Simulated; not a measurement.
Pu LXXXVIII, configuration [He] 2s2 2p3 (the NIST ground configuration).

Method: non-relativistic Kohn-Sham, TPSS, spin-polarised, spherical densities, point nucleus; open shells are filled with parallel spins first (spin-orbit coupling, left out, can overturn this in heavy ions); meta-GGA in the generalised Kohn-Sham scheme; relativity is left out, which matters for an element this heavy; computed with a radial shooting solver on a logarithmic mesh with Libxc functionals.

Energy parts (eV):
part                      energy
total                 -379720.87
kinetic                379714.50
electron-nucleus      -770292.67
Hartree                 14084.60
exchange-correlation    -3227.30

Orbitals (lengths in bohr, moments of r in powers of bohr; r(max) is where P^2 peaks):
| orbital | occ. | eigenvalue (eV) | r(max) |
|---|---|---|---|
| 1s up | 1 | -115320.0 | 0.01067 |
| 1s down | 1 | -115247.5 | 0.01067 |
| 2s up | 1 | -27439.57 | 0.05681 |
| 2s down | 1 | -27325.95 | 0.05691 |
| 2p up | 3 | -27107.84 | 0.04380 |
| 2p down | 0 | -26959.77 | 0.04389 |

The highest occupied level is 2p up at -27108 eV. Virial ratio -V/T = 2.00002. Spin moment in Bohr magnetons: 3. Summed over all electrons, <r^2> = 0.02162 bohr^2, which gives a Langevin (diamagnetic) susceptibility term of -0.0171 x 10^-6 cm^3/mol. The density falls to 0.001 e/bohr^3 at r = 0.25 bohr. The spin density at the nucleus is 47.4 e/bohr^3 (1s -190.6, 2s 238.0).

Timing: the calculation behind this needed 0.04 s of wall time on one thread (processor not recorded).
